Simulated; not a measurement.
`C[SiH2][GeH2][CH3]` + `CCO` → `CCO[SiH2]C` + `[CH3][GeH3]`  (cleavage of the Si–Ge bond)

Isolated molecules relaxed with PBE0-D4/def2-TZVP; ΔE leaves out vibrations. CCSD(T)/CBS adds triple-zeta CCSD(T) − MP2 to the extrapolated MP2 energy (def2 sets, frozen cores). DFT in def2-TZVPP. For Ge outer-core shells are correlated without core-valence functions, which leaves a few kJ/mol of doubt a bond. Scalar relativity is left out up to krypton. Each species was taken in one conformer, which may not be the lowest.

CCSD(T)/CBS gives -80.3 kJ/mol.

Another level gave -68.2 kJ/mol. Which?
A. CCSD/def2-TZVPP
B. PBE-D4/def2-TZVPP
C. PBE0/def2-TZVPP
D. HF/def2-TZVPP

C. PBE0 -68.2, HF/def2-TZVPP -103.2, PBE-D4 -62.1, CCSD/def2-TZVPP -83.4 kJ/mol.

Largest T1 diagnostic among the species: 0.011.

From PBE to PBE0 (25 % exact exchange), in def2-TZVPP and without D4, ΔE moves by −5.8 kJ/mol. In def2-TZVPP, CCSD(T) changes the Hartree–Fock value by +22.3 kJ/mol (the triples alone add +2.5 kJ/mol) and MP2 changes it by +18.5 kJ/mol.

CCSD(T)/CBS has its own doubt, a few kJ/mol and more with outer-core shells, so smaller differences from it don't rank the levels.

Wall-clock times of runs on species here: PBE0-D4/def2-TZVP vibrational analysis (2 runs), 63 to 84 s each. They ran on 2 threads (processor not recorded). Development build of the program.
